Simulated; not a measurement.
Polarisabilities and homonuclear dispersion coefficients (atomic units). Calculated with a radial shooting solver on a logarithmic mesh with Libxc functionals: scalar-relativistic Kohn-Sham, exchange-only LDA, spin-unpolarised, spherical densities, finite nucleus; Fermi nuclear charge, rms radius of each element as measured or else 0.836 A^(1/3) + 0.57 fm. Response by self-consistent Sternheimer equations with the Hartree and adiabatic exchange-only LDA kernel, the relativistic mass of each level held fixed and spin-orbit coupling left out. For heavy and open-shell atoms this level of theory can miss by tens of per cent. "Uncoupled" leaves out the induced potential. Quadrupole and octupole values are given only where no p, d or f shell is open.

| species | configuration | alpha1 (bohr^3) | alpha1, uncoupled | alpha2 (bohr^5) | alpha3 (bohr^7) | C6 | C8 | recommended alpha1 |
|---|---|---|---|---|---|---|---|---|
| Pb | [Hg] 6p2 | 85.22 | 123.1 | - | - | 1004 | - | 47 +/- 3 |
| Cf3+ | [Rn] 5f9 | 7.881 | 17.59 | - | - | 56.02 | - | - |
| Bh | [Rn] 5f14 6d5 7s2 | 58.95 | 128.7 | - | - | 755.8 | - | 38 +/- 4 |
| F | [He] 2s2 2p5 | 4.541 | 5.320 | - | - | 12.46 | - | 3.74 +/- 0.08 |
| Ho | [Xe] 4f11 6s2 | 154.0 | 308.9 | - | - | 2265 | - | 165 +/- 10 |
| Ra | [Rn] 7s2 | 244.3 | 445.9 | 8446 | 286600 | 4805 | 795500 | 246 +/- 4 |

Recommended values: Schwerdtfeger and Nagle, table of static dipole polarisabilities (2023 update), measured or computed.

Beside tabulated values, note that spin-unpolarised runs miss the spin-polarisation part of the exchange energy of open shells.

Cost: 6 timed runs behind this took 0.42 to 7.9 s of wall time each (median 2.8 s), on one thread (processor not recorded).
